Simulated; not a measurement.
Results at the PBE0-D4/def2-TZVP geometry: HOMO–LUMO gap (PBE/def2-TZVPP) 5.23 eV; size of the dipole moment (B3LYP/def2-TZVPP) 1.24 D; size of the dipole moment (ωB97M-V/def2-TZVPP) 1.24 D.

Each molecule was computed in one conformer, which needn't be the lowest.

(1) Which molecule gave them?
A. `CC(=O)Cl`
B. `CCP(CC)C(C)C`
C. `C[O][Ag-][P+](C)(C)C`
D. `CC[P+]([AlH3-])(CC)CC`

## Answers

(1) B. The others give `CC[P+]([AlH3-])(CC)CC`: 5.73, 5.84, 5.85; `CC(=O)Cl`: 4.90, 2.78, 2.78; `C[O][Ag-][P+](C)(C)C`: 3.10, 8.41, 8.64.

B3LYP here is the variant with VWN-RPA as its local correlation; programs differ in this.

Wall-clock time of a run on species here: PBE0-D4/def2-TZVP vibrational analysis, 40 s. It ran on 4 threads of Arm Neoverse V1. Shared host; development build.
